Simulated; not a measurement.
Results of a calculation; reference values are marked as such.
Ir IV, configuration [Xe] 4f14 5d6.

Code: a radial shooting solver on a logarithmic mesh with Libxc functionals. Model: scalar-relativistic Kohn-Sham, LDA (Slater exchange, Perdew-Wang correlation), spin-unpolarised, spherical densities, finite nucleus; Fermi nuclear charge, rms radius 5.4032 fm.

Energy parts (Ry):
part                       energy
total                 -35623.7992
kinetic                39577.3606
electron-nucleus      -88226.1120
Hartree                13694.9659
exchange-correlation    -670.0137

Orbitals (lengths in bohr, moments of r in powers of bohr; r(90%) holds 90 % of the orbital's charge):
1s: occ. 2; eigenvalue (Ry) -5591.063; <r^2> 0.0004202; r(90%) 0.0318; <r> 0.01745; <r^4> 4.822e-07
2s: occ. 2; eigenvalue (Ry) -980.1802; <r^2> 0.006426; r(90%) 0.114; <r> 0.07367; <r^4> 0.00007140
2p: occ. 6; eigenvalue (Ry) -852.4706; <r^2> 0.005366; r(90%) 0.108; <r> 0.06626; <r^4> 0.00005706
3s: occ. 2; eigenvalue (Ry) -231.0290; <r^2> 0.04156; r(90%) 0.280; <r> 0.1906; <r^4> 0.002600
3p: occ. 6; eigenvalue (Ry) -193.6675; <r^2> 0.04248; r(90%) 0.286; <r> 0.1914; <r^4> 0.002828
3d: occ. 10; eigenvalue (Ry) -152.3858; <r^2> 0.03518; r(90%) 0.269; <r> 0.1733; <r^4> 0.002175
4s: occ. 2; eigenvalue (Ry) -51.07864; <r^2> 0.2026; r(90%) 0.608; <r> 0.4236; <r^4> 0.05941
4p: occ. 6; eigenvalue (Ry) -38.81425; <r^2> 0.2311; r(90%) 0.654; <r> 0.4508; <r^4> 0.07930
4d: occ. 10; eigenvalue (Ry) -23.72582; <r^2> 0.2650; r(90%) 0.716; <r> 0.4786; <r^4> 0.1122
5s: occ. 2; eigenvalue (Ry) -9.54773; <r^2> 1.066; r(90%) 1.39; <r> 0.9746; <r^4> 1.652
4f: occ. 14; eigenvalue (Ry) -6.94152; <r^2> 0.3500; r(90%) 0.868; <r> 0.5347; <r^4> 0.2617
5p: occ. 6; eigenvalue (Ry) -6.34691; <r^2> 1.428; r(90%) 1.63; <r> 1.124; <r^4> 3.070
5d: occ. 6; eigenvalue (Ry) -2.73358; <r^2> 2.763; r(90%) 2.34; <r> 1.546; <r^4> 12.76

The highest occupied level is 5d at -37.192 eV. The density falls to 0.001 e/bohr^3 at r = 3.37 bohr. The electron density at the nucleus is 1.94e+06 e/bohr^3 (large components only).

Timing: the calculation behind this took 0.13 s (wall time) on one thread (processor not recorded).
